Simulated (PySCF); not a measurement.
PySCF input file for Al2(mu-H)2(Br)4 (Al2Br4H2), SMILES [Br][AlH][Br].[Br][AlH][Br] (of the two monomers; the molecule is their bridged dimer), neutral, multiplicity 1, PBE/def2-TZVP. Coordinates come from a PBE-D3(BJ)/def2-SVP optimisation. The isomer is the one that the SMILES or the coordinates give; other isomers of the formula were not compared.

```python
import numpy as np
from pyscf import gto, scf, dft, lo
from pyscf.data import radii

mol = gto.M(
    atom='''
    Al    0.00000000   -0.00000000    1.29261571
    Al    0.00000000    0.00000000   -1.29261571
    H    -1.17609501    0.00000000    0.00000000
    Br    0.00000000    2.00055261    2.32508648
    Br    0.00000000   -2.00055263    2.32508645
    H     1.17609501    0.00000000    0.00000000
    Br    0.00000000    2.00055263   -2.32508645
    Br    0.00000000   -2.00055261   -2.32508648
    ''',
    basis='def2-TZVP',
    charge=0,
    spin=0,
    symmetry=True,
    max_memory=1600,
    verbose=4,
)
mf = dft.RKS(mol, xc='pbe').density_fit(auxbasis='def2-universal-jkfit')
mf.grids.level = 3
mf.conv_tol = 1e-10
mf.max_cycle = 100
mf.kernel()
mf.analyze()

dm = mf.make_rdm1()
dma, dmb = (dm[0], dm[1]) if dm.ndim == 3 else (dm / 2, dm / 2)
S, Zs, sl = mol.intor('int1e_ovlp'), mol.atom_charges(), mol.aoslice_by_atom()[:, 2:]
def atom_sum(d, blocks=sl):
    return np.array([d[p0:p1].sum() for p0, p1 in blocks])
pop = {'Mulliken': (atom_sum(np.diag(dma @ S)), atom_sum(np.diag(dmb @ S)))}
for name, c in (('lowdin', lo.orth_ao(mol, 'lowdin', pre_orth_ao=None)), ('meta_lowdin', lo.orth_ao(mol, 'meta_lowdin'))):
    c = S @ c
    pop[name] = (atom_sum(np.diag(c.T @ dma @ c)), atom_sum(np.diag(c.T @ dmb @ c)))
orbo = mf.mo_coeff[:, mf.mo_occ > 0]
c = S @ lo.vec_lowdin(lo.iao.iao(mol, orbo), S)
ref = lo.iao.reference_mol(mol).aoslice_by_atom()[:, 2:]
pop['IAO'] = (atom_sum(np.diag(c.T @ dma @ c), ref), atom_sum(np.diag(c.T @ dmb @ c), ref))
for name, (a, b) in pop.items():
    print(name, 'charges', (Zs - a - b).round(4), 'spin', (a - b).round(4))
PS, RS = (dma + dmb) @ S, (dma - dmb) @ S
mayer = np.array([[(PS[a:b, c:d] * PS[c:d, a:b].T + RS[a:b, c:d] * RS[c:d, a:b].T).sum() for c, d in sl] for a, b in sl])
c = S @ lo.orth_ao(mol, 'lowdin', pre_orth_ao=None)
wa, wb = c.T @ dma @ c, c.T @ dmb @ c
wiberg = np.array([[2 * (wa[a:b, e:f]**2 + wb[a:b, e:f]**2).sum() for e, f in sl] for a, b in sl])
for i in range(mol.natm):
    for j in range(i):
        if max(mayer[i, j], wiberg[i, j]) > 0.1:
            print(f'bond order {mol.atom_symbol(j)}{j + 1}-{mol.atom_symbol(i)}{i + 1}: Mayer {mayer[i, j]:.3f}, Wiberg (Lowdin) {wiberg[i, j]:.3f}')
# multipoles about the centre of nuclear charge
Zn = np.array([gto.charge(mol.atom_pure_symbol(i)) for i in range(mol.natm)])
O = Zn @ mol.atom_coords() / Zn.sum()
R = mol.atom_coords() - O
with mol.with_common_orig(O):
    r, rr = mol.intor('int1e_r'), mol.intor('int1e_rr').reshape(3, 3, mol.nao, mol.nao)
dip = (Zs @ R - np.einsum('xij,ij->x', r, dma + dmb)) * 2.541746473
q2 = np.einsum('a,ax,ay->xy', Zs, R, R) - np.einsum('xyij,ij->xy', rr, dma + dmb)
quad = (1.5 * q2 - 0.5 * np.trace(q2) * np.eye(3)) * 1.3450342
print('dipole / D', dip.round(4), 'traceless quadrupole (Buckingham) / D A', quad.round(4))
# charges fitted to the electrostatic potential on shells of 1.4 to 2.0 van der Waals radii
rv = radii.VDW[Zn]
leb = dft.LebedevGrid.MakeAngularGrid(50)[:, :3]
pts = np.vstack([p for s in (1.4, 1.6, 1.8, 2.0) for i in range(mol.natm) for p in [mol.atom_coord(i) + s * rv[i] * leb]
                 for p in [p[(np.linalg.norm(p[:, None] - mol.atom_coords(), axis=2) >= s * rv - 1e-6).all(1)]]])
A = 1 / np.linalg.norm(pts[:, None] - mol.atom_coords(), axis=2)
V = A @ Zs - np.hstack([np.einsum('gij,ij->g', mol.intor('int1e_grids', grids=p), dma + dmb) for p in np.array_split(pts, 40)])
n = mol.natm
esp = np.linalg.solve(np.block([[A.T @ A, np.ones((n, 1))], [np.ones((1, n)), np.zeros((1, 1))]]), np.r_[A.T @ V, mol.charge])[:n]
print('ESP charges', esp.round(4))
```

Output:

```
PySCF version 2.14.0

[INPUT] verbose = 4
[INPUT] num. atoms = 8
[INPUT] num. electrons = 168
[INPUT] charge = 0
[INPUT] spin (= nelec alpha-beta = 2S) = 0
[INPUT] symmetry True subgroup None
[INPUT] Mole.unit = angstrom
[INPUT] Symbol           X                Y                Z      unit          X                Y                Z       unit  Magmom
[INPUT]  1 Al     0.000000000000   0.000000000000   1.292615710000 AA    0.000000000000   0.000000000000   2.442689676210 Bohr   0.0
[INPUT]  2 Al     0.000000000000   0.000000000000  -1.292615710000 AA    0.000000000000   0.000000000000  -2.442689676210 Bohr   0.0
[INPUT]  3 H     -1.176095010000   0.000000000000   0.000000000000 AA   -2.222497465368   0.000000000000   0.000000000000 Bohr   0.0
[INPUT]  4 Br     0.000000000000   2.000552610000   2.325086480000 AA    0.000000000000   3.780496530684   4.393776663129 Bohr   0.0
[INPUT]  5 Br     0.000000000000  -2.000552630000   2.325086450000 AA    0.000000000000  -3.780496568478   4.393776606437 Bohr   0.0
[INPUT]  6 H      1.176095010000   0.000000000000   0.000000000000 AA    2.222497465368   0.000000000000   0.000000000000 Bohr   0.0
[INPUT]  7 Br     0.000000000000   2.000552630000  -2.325086450000 AA    0.000000000000   3.780496568478  -4.393776606437 Bohr   0.0
[INPUT]  8 Br     0.000000000000  -2.000552610000  -2.325086480000 AA    0.000000000000  -3.780496530684  -4.393776663129 Bohr   0.0

nuclear repulsion = 1570.61935841334
point group symmetry = D2h
symmetry origin: [ 0.00000000e+00  0.00000000e+00 -1.69176842e-16]
symmetry axis x: [1. 0. 0.]
symmetry axis y: [ 0.00000000e+00 -1.00000000e+00  3.94221644e-09]
symmetry axis z: [ 0.00000000e+00 -3.94221633e-09 -1.00000000e+00]
num. orbitals of irrep Ag = 52
num. orbitals of irrep B1g = 20
num. orbitals of irrep B2g = 26
num. orbitals of irrep B3g = 41
num. orbitals of irrep Au = 19
num. orbitals of irrep B1u = 49
num. orbitals of irrep B2u = 42
num. orbitals of irrep B3u = 29
number of shells = 98
[...]
pop of  0 Al 2s           1.99950
pop of  0 Al 3s           0.75724
pop of  0 Al 4s           0.01000
pop of  0 Al 5s           0.00036
pop of  0 Al 2px          1.99974
pop of  0 Al 2py          1.99974
pop of  0 Al 2pz          1.99973
pop of  0 Al 3px          0.49970
pop of  0 Al 3py          0.48546
pop of  0 Al 3pz          0.54305
pop of  0 Al 4px          0.00911
pop of  0 Al 4py          0.01338
pop of  0 Al 4pz          0.01148
pop of  0 Al 5px          0.00132
pop of  0 Al 5py          0.00163
pop of  0 Al 5pz          0.00161
pop of  0 Al 6px          0.00013
pop of  0 Al 6py          0.00023
pop of  0 Al 6pz          0.00026
pop of  0 Al 3dxy         0.01119
pop of  0 Al 3dyz         0.00671
pop of  0 Al 3dz^2        0.00870
pop of  0 Al 3dxz         0.01004
pop of  0 Al 3dx2-y2      0.00475
pop of  0 Al 4dxy         0.00040
pop of  0 Al 4dyz         0.00326
pop of  0 Al 4dz^2        0.00134
pop of  0 Al 4dxz         0.00184
pop of  0 Al 4dx2-y2      0.00199
pop of  0 Al 4f-3         0.00105
pop of  0 Al 4f-2         0.00028
pop of  0 Al 4f-1         0.00095
pop of  0 Al 4f+0         0.00205
pop of  0 Al 4f+1         0.00033
pop of  0 Al 4f+2         0.00230
pop of  0 Al 4f+3         0.00128
pop of  1 Al 1s           1.99997
pop of  1 Al 2s           1.99950
pop of  1 Al 3s           0.75724
pop of  1 Al 4s           0.01000
pop of  1 Al 5s           0.00036
pop of  1 Al 2px          1.99974
pop of  1 Al 2py          1.99974
pop of  1 Al 2pz          1.99973
pop of  1 Al 3px          0.49970
pop of  1 Al 3py          0.48546
pop of  1 Al 3pz          0.54305
pop of  1 Al 4px          0.00911
pop of  1 Al 4py          0.01338
pop of  1 Al 4pz          0.01148
pop of  1 Al 5px          0.00132
pop of  1 Al 5py          0.00163
pop of  1 Al 5pz          0.00161
pop of  1 Al 6px          0.00013
pop of  1 Al 6py          0.00023
pop of  1 Al 6pz          0.00026
pop of  1 Al 3dxy         0.01119
pop of  1 Al 3dyz         0.00671
pop of  1 Al 3dz^2        0.00870
pop of  1 Al 3dxz         0.01004
pop of  1 Al 3dx2-y2      0.00475
pop of  1 Al 4dxy         0.00040
pop of  1 Al 4dyz         0.00326
pop of  1 Al 4dz^2        0.00134
pop of  1 Al 4dxz         0.00184
pop of  1 Al 4dx2-y2      0.00199
pop of  1 Al 4f-3         0.00105
pop of  1 Al 4f-2         0.00028
pop of  1 Al 4f-1         0.00095
pop of  1 Al 4f+0         0.00205
pop of  1 Al 4f+1         0.00033
pop of  1 Al 4f+2         0.00230
pop of  1 Al 4f+3         0.00128
pop of  2 H 1s            1.10455
pop of  2 H 2s            0.00361
pop of  2 H 3s            0.00302
pop of  2 H 2px           0.00404
pop of  2 H 2py           0.00031
pop of  2 H 2pz           0.00007
pop of  3 Br 1s           1.99997
pop of  3 Br 2s           1.99923
pop of  3 Br 3s           1.99885
pop of  3 Br 4s           1.88653
pop of  3 Br 5s           0.00152
pop of  3 Br 6s           0.00185
pop of  3 Br 2px          1.99998
pop of  3 Br 2py          1.99998
pop of  3 Br 2pz          1.99998
pop of  3 Br 3px          1.99974
pop of  3 Br 3py          1.99968
pop of  3 Br 3pz          1.99972
pop of  3 Br 4px          1.88934
pop of  3 Br 4py          1.62457
pop of  3 Br 4pz          1.82182
pop of  3 Br 5px          0.00099
pop of  3 Br 5py          0.00130
pop of  3 Br 5pz          0.00164
pop of  3 Br 6px          0.00024
pop of  3 Br 6py          0.00061
pop of  3 Br 6pz          0.00034
pop of  3 Br 3dxy         1.99987
pop of  3 Br 3dyz         1.99986
pop of  3 Br 3dz^2        1.99988
pop of  3 Br 3dxz         1.99988
pop of  3 Br 3dx2-y2      1.99987
pop of  3 Br 4dxy         0.00257
pop of  3 Br 4dyz         0.00528
pop of  3 Br 4dz^2        0.00194
pop of  3 Br 4dxz         0.00091
pop of  3 Br 4dx2-y2      0.00449
pop of  3 Br 5dxy         0.00038
pop of  3 Br 5dyz         0.00047
pop of  3 Br 5dz^2        0.00033
pop of  3 Br 5dxz         0.00019
pop of  3 Br 5dx2-y2      0.00044
pop of  3 Br 6dxy         0.00001
pop of  3 Br 6dyz         0.00002
pop of  3 Br 6dz^2        0.00002
pop of  3 Br 6dxz         0.00001
pop of  3 Br 6dx2-y2      0.00004
pop of  3 Br 4f-3         0.00034
pop of  3 Br 4f-2         0.00018
pop of  3 Br 4f-1         0.00029
pop of  3 Br 4f+0         0.00022
pop of  3 Br 4f+1         0.00001
pop of  3 Br 4f+2         0.00053
pop of  3 Br 4f+3         0.00023
pop of  4 Br 1s           1.99997
pop of  4 Br 2s           1.99923
pop of  4 Br 3s           1.99885
pop of  4 Br 4s           1.88653
pop of  4 Br 5s           0.00152
pop of  4 Br 6s           0.00185
pop of  4 Br 2px          1.99998
pop of  4 Br 2py          1.99998
pop of  4 Br 2pz          1.99998
pop of  4 Br 3px          1.99974
pop of  4 Br 3py          1.99968
pop of  4 Br 3pz          1.99972
pop of  4 Br 4px          1.88934
pop of  4 Br 4py          1.62457
pop of  4 Br 4pz          1.82182
pop of  4 Br 5px          0.00099
pop of  4 Br 5py          0.00130
pop of  4 Br 5pz          0.00164
pop of  4 Br 6px          0.00024
pop of  4 Br 6py          0.00061
pop of  4 Br 6pz          0.00034
pop of  4 Br 3dxy         1.99987
pop of  4 Br 3dyz         1.99986
pop of  4 Br 3dz^2        1.99988
pop of  4 Br 3dxz         1.99988
pop of  4 Br 3dx2-y2      1.99987
pop of  4 Br 4dxy         0.00257
pop of  4 Br 4dyz         0.00528
pop of  4 Br 4dz^2        0.00194
pop of  4 Br 4dxz         0.00091
pop of  4 Br 4dx2-y2      0.00449
pop of  4 Br 5dxy         0.00038
pop of  4 Br 5dyz         0.00047
pop of  4 Br 5dz^2        0.00033
pop of  4 Br 5dxz         0.00019
pop of  4 Br 5dx2-y2      0.00044
pop of  4 Br 6dxy         0.00001
pop of  4 Br 6dyz         0.00002
pop of  4 Br 6dz^2        0.00002
pop of  4 Br 6dxz         0.00001
pop of  4 Br 6dx2-y2      0.00004
pop of  4 Br 4f-3         0.00034
pop of  4 Br 4f-2         0.00018
pop of  4 Br 4f-1         0.00029
pop of  4 Br 4f+0         0.00022
pop of  4 Br 4f+1         0.00001
pop of  4 Br 4f+2         0.00053
pop of  4 Br 4f+3         0.00023
pop of  5 H 1s            1.10455
pop of  5 H 2s            0.00361
pop of  5 H 3s            0.00302
pop of  5 H 2px           0.00404
pop of  5 H 2py           0.00031
pop of  5 H 2pz           0.00007
pop of  6 Br 1s           1.99997
pop of  6 Br 2s           1.99923
pop of  6 Br 3s           1.99885
pop of  6 Br 4s           1.88653
pop of  6 Br 5s           0.00152
pop of  6 Br 6s           0.00185
pop of  6 Br 2px          1.99998
pop of  6 Br 2py          1.99998
pop of  6 Br 2pz          1.99998
pop of  6 Br 3px          1.99974
pop of  6 Br 3py          1.99968
pop of  6 Br 3pz          1.99972
pop of  6 Br 4px          1.88934
pop of  6 Br 4py          1.62457
pop of  6 Br 4pz          1.82182
pop of  6 Br 5px          0.00099
pop of  6 Br 5py          0.00130
pop of  6 Br 5pz          0.00164
pop of  6 Br 6px          0.00024
pop of  6 Br 6py          0.00061
pop of  6 Br 6pz          0.00034
pop of  6 Br 3dxy         1.99987
pop of  6 Br 3dyz         1.99986
pop of  6 Br 3dz^2        1.99988
pop of  6 Br 3dxz         1.99988
pop of  6 Br 3dx2-y2      1.99987
pop of  6 Br 4dxy         0.00257
pop of  6 Br 4dyz         0.00528
pop of  6 Br 4dz^2        0.00194
pop of  6 Br 4dxz         0.00091
pop of  6 Br 4dx2-y2      0.00449
pop of  6 Br 5dxy         0.00038
pop of  6 Br 5dyz         0.00047
pop of  6 Br 5dz^2        0.00033
pop of  6 Br 5dxz         0.00019
pop of  6 Br 5dx2-y2      0.00044
pop of  6 Br 6dxy         0.00001
pop of  6 Br 6dyz         0.00002
pop of  6 Br 6dz^2        0.00002
pop of  6 Br 6dxz         0.00001
pop of  6 Br 6dx2-y2      0.00004
pop of  6 Br 4f-3         0.00034
pop of  6 Br 4f-2         0.00018
pop of  6 Br 4f-1         0.00029
pop of  6 Br 4f+0         0.00022
pop of  6 Br 4f+1         0.00001
pop of  6 Br 4f+2         0.00053
pop of  6 Br 4f+3         0.00023
pop of  7 Br 1s           1.99997
pop of  7 Br 2s           1.99923
pop of  7 Br 3s           1.99885
pop of  7 Br 4s           1.88653
pop of  7 Br 5s           0.00152
pop of  7 Br 6s           0.00185
pop of  7 Br 2px          1.99998
pop of  7 Br 2py          1.99998
pop of  7 Br 2pz          1.99998
pop of  7 Br 3px          1.99974
pop of  7 Br 3py          1.99968
pop of  7 Br 3pz          1.99972
pop of  7 Br 4px          1.88934
pop of  7 Br 4py          1.62457
pop of  7 Br 4pz          1.82182
pop of  7 Br 5px          0.00099
pop of  7 Br 5py          0.00130
pop of  7 Br 5pz          0.00164
pop of  7 Br 6px          0.00024
pop of  7 Br 6py          0.00061
pop of  7 Br 6pz          0.00034
pop of  7 Br 3dxy         1.99987
pop of  7 Br 3dyz         1.99986
pop of  7 Br 3dz^2        1.99988
pop of  7 Br 3dxz         1.99988
pop of  7 Br 3dx2-y2      1.99987
pop of  7 Br 4dxy         0.00257
pop of  7 Br 4dyz         0.00528
pop of  7 Br 4dz^2        0.00194
pop of  7 Br 4dxz         0.00091
pop of  7 Br 4dx2-y2      0.00449
pop of  7 Br 5dxy         0.00038
pop of  7 Br 5dyz         0.00047
pop of  7 Br 5dz^2        0.00033
pop of  7 Br 5dxz         0.00019
pop of  7 Br 5dx2-y2      0.00044
pop of  7 Br 6dxy         0.00001
pop of  7 Br 6dyz         0.00002
pop of  7 Br 6dz^2        0.00002
pop of  7 Br 6dxz         0.00001
pop of  7 Br 6dx2-y2      0.00004
pop of  7 Br 4f-3         0.00034
pop of  7 Br 4f-2         0.00018
pop of  7 Br 4f-1         0.00029
pop of  7 Br 4f+0         0.00022
pop of  7 Br 4f+1         0.00001
pop of  7 Br 4f+2         0.00053
pop of  7 Br 4f+3         0.00023
 [note: PySCF takes these on meta-Lowdin orbitals]
 ** Mulliken atomic charges  **
charge of    0Al =      0.60790
charge of    1Al =      0.60790
charge of    2H =     -0.11560
charge of    3Br =     -0.24615
charge of    4Br =     -0.24615
charge of    5H =     -0.11560
charge of    6Br =     -0.24615
charge of    7Br =     -0.24615
Dipole moment(X, Y, Z, Debye): -0.00000,  0.00000, -0.00000
Mulliken charges [ 0.3932  0.3932 -0.0435 -0.1748 -0.1748 -0.0435 -0.1748 -0.1748] spin [0. 0. 0. 0. 0. 0. 0. 0.]
lowdin charges [-0.7474 -0.7474  0.0794  0.334   0.334   0.0794  0.334   0.334 ] spin [0. 0. 0. 0. 0. 0. 0. 0.]
meta_lowdin charges [ 0.6079  0.6079 -0.1156 -0.2462 -0.2462 -0.1156 -0.2462 -0.2462] spin [0. 0. 0. 0. 0. 0. 0. 0.]
IAO charges [ 0.673   0.673  -0.1924 -0.2403 -0.2403 -0.1924 -0.2403 -0.2403] spin [0. 0. 0. 0. 0. 0. 0. 0.]
bond order Al1-Al2: Mayer 0.391, Wiberg (Lowdin) 0.695
bond order Al1-H3: Mayer 0.470, Wiberg (Lowdin) 0.485
bond order Al2-H3: Mayer 0.470, Wiberg (Lowdin) 0.485
bond order Al1-Br4: Mayer 1.221, Wiberg (Lowdin) 1.990
bond order Al1-Br5: Mayer 1.221, Wiberg (Lowdin) 1.990
bond order Al1-H6: Mayer 0.470, Wiberg (Lowdin) 0.485
bond order Al2-H6: Mayer 0.470, Wiberg (Lowdin) 0.485
bond order Al2-Br7: Mayer 1.221, Wiberg (Lowdin) 1.990
bond order Al2-Br8: Mayer 1.221, Wiberg (Lowdin) 1.990
dipole / D [ 0.  0. -0.] traceless quadrupole (Buckingham) / D A [[ 6.6344 -0.     -0.    ]
 [-0.     -2.3074 -0.    ]
 [-0.     -0.     -4.3269]]
ESP charges [ 0.1774  0.1774  0.0374 -0.1074 -0.1074  0.0374 -0.1074 -0.1074]
```

The run converged.

Cost: around 70 core-seconds (rough).
